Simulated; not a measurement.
The same path of Cl2GeH2O + FH (8 atoms, charge 0, multiplicity 1) was run twice with different band settings. Lost on the way: Ge1–H2, F7–H8. Made: Ge1–F7, H2–H8.

Computed with RKS B3LYP-D4/def2-SVP.

Relaxed end points:

```xyz
8
Properties=species:S:1:pos:R:3
Ge 0.315 -0.326 0.157
H 0.461 -0.467 1.662
O 1.937 -0.213 -0.524
H 1.965 -0.207 -1.491
Cl -0.757 1.518 -0.376
Cl -0.748 -1.937 -0.802
F -2.269 -0.018 1.741
H -2.228 0.697 1.141
```

```xyz
8
Properties=species:S:1:pos:R:3
Ge -0.099 -0.359 -0.676
H -1.425 1.133 3.156
O 1.632 -0.140 -0.824
H 2.131 -0.965 -0.733
Cl -1.022 1.533 -0.963
Cl -0.861 -1.845 -2.015
F -0.465 -0.921 0.923
H -1.216 0.613 2.640
```

Common settings: spring 5.0 eV/Å²; optimiser quadratic models (default); start path through a guess of the saddle point; force threshold 0.05 eV/Å; iteration limit 60; end points relaxed.

| run | movable images | climbing image |
| --- | --- | --- |
| 1 | 7 | yes |
| 2 | 8 | no |

Question: What does each run give, and how far can it be trusted?

Answer: Run 1: converged after 31 iterations, highest image 1.706 eV above the first end. Neighbouring images differ by up to 1.8 eV, so the band resolves the path poorly. A vibrational analysis at the climbing image gives one clearly imaginary mode, 1173i cm⁻¹: a first-order saddle point.
Run 2: not converged after 60 iterations, highest image 0.917 eV above the first end. The band didn't meet its force threshold, so its energies are provisional: the largest band force was still 0.28 eV/Å, and over the last iterations the top moved between 0.87 and 0.92 eV.
The orbitals stay closed-shell, which can raise the energy where a bond breaks towards radicals; this wasn't checked here.

Timing: 5 timed runs behind this (1 unconverged or failed) lasted 66 s to 14 min of wall time each (median 78 s), on 4 threads of Arm Neoverse V1. Among them: B3LYP-D4/def2-SVP vibrational analysis, 66 s; B3LYP-D4/def2-SVP relaxation (2 runs, 8 atoms), 66 to 78 s each; B3LYP-D4/def2-SVP path search (8 atoms), 6.8 min. Each time covers all that its run computed. The hosts were shared with other jobs. The program was a development build.
